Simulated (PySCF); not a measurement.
**Continuum solvent and chemical shifts**

Geometry (Å), atoms numbered from 1 in this order:
```xyz
17

Si    1.8446    0.9125    1.3719
C     1.7187   -0.8051    0.6146
Si    0.2173   -1.0742   -0.4979
Si   -1.7843   -0.4542    0.5752
Si   -2.2045    1.8426    0.3375
H     3.1599    1.1062    2.0566
H     1.6945    1.9633    0.3181
H     0.7530    1.0977    2.3773
H     1.6811   -1.5432    1.4342
H     2.6294   -1.0188    0.0293
H     0.3554   -0.2455   -1.7382
H     0.1322   -2.5103   -0.9155
H    -1.7319   -0.8290    2.0254
H    -2.9270   -1.1933   -0.0528
H    -2.1888    2.1880   -1.1182
H    -3.5453    2.1967    0.8986
H    -1.1620    2.6579    1.0311
```

GIAO PBE0/pcSseg-1 in PySCF 2.14 on one PBE0-D3(BJ)/def2-SVP conformer, non-relativistic, equivalent nuclei averaged. Solvents enter as an IEF-PCM continuum (tetrahydrofuran with ε = 7.4, methanol with ε = 32.6) around the gas-phase geometry. Shifts are referred to TMS computed in the same medium.

Gas phase, δ in ppm: Si1 -64.4, Si3 -64.8, Si5 -99.7, Si4 -118.1, C2 -15.6, H11/H12 4.19, H6/H7/H8 3.96, H15/H16/H17 3.71, H13/H14 3.36, H9/H10 -0.05. Dipole moment 1.03 D.

Question: How does each δ change in the continuum?

Answer: 
```json
{"atoms": "Si1", "environment": "silicon bonded to C, 3 H", "Δδ, tetrahydrofuran": "+0.5", "Δδ, methanol": "+0.6"}
{"atoms": "Si3", "environment": "silicon bonded to C, Si, 2 H", "Δδ, tetrahydrofuran": "+0.8", "Δδ, methanol": "+1.0"}
{"atoms": "Si5", "environment": "silicon bonded to Si, 3 H", "Δδ, tetrahydrofuran": "+0.2", "Δδ, methanol": "+0.2"}
{"atoms": "Si4", "environment": "silicon bonded to 2 Si, 2 H", "Δδ, tetrahydrofuran": "+0.5", "Δδ, methanol": "+0.7"}
{"atoms": "C2", "environment": "sp3 CH2 bonded to 2 Si", "Δδ, tetrahydrofuran": "+0.4", "Δδ, methanol": "+0.5"}
{"atoms": "H11/H12", "environment": "hydrogen on a silicon bonded to C, Si", "Δδ, tetrahydrofuran": "-0.07", "Δδ, methanol": "-0.09"}
{"atoms": "H6/H7/H8", "environment": "hydrogen on a silicon bonded to C", "Δδ, tetrahydrofuran": "-0.07", "Δδ, methanol": "-0.08"}
{"atoms": "H15/H16/H17", "environment": "hydrogen on a silicon bonded to Si", "Δδ, tetrahydrofuran": "-0.05", "Δδ, methanol": "-0.07"}
{"atoms": "H13/H14", "environment": "hydrogen on a silicon bonded to 2 Si", "Δδ, tetrahydrofuran": "-0.04", "Δδ, methanol": "-0.05"}
{"atoms": "H9/H10", "environment": "hydrogen on an sp3 CH2 bonded to 2 Si", "Δδ, tetrahydrofuran": "+0.19", "Δδ, methanol": "+0.23"}
```

Changes are relative to the gas phase. The dipole moment becomes 1.31 D in tetrahydrofuran, 1.37 D in methanol.

Question: Which nuclei move most (in ppm), and what does the model miss?

Answer: Si3 (silicon bonded to C, Si, 2 H, +1.0 ppm) in methanol. A continuum only polarises the solute; specific hydrogen bonds, the anisotropy of aromatic solvents and changes of geometry or conformer are outside it.

Run times: 3 timed runs behind this (PBE0/pcSseg-1 NMR shielding; inputs of 17 atoms) took 47 to 61 s of wall time each, on one thread of Intel Xeon at 2.5 GHz. The hosts were shared with other jobs, which can slow a run.
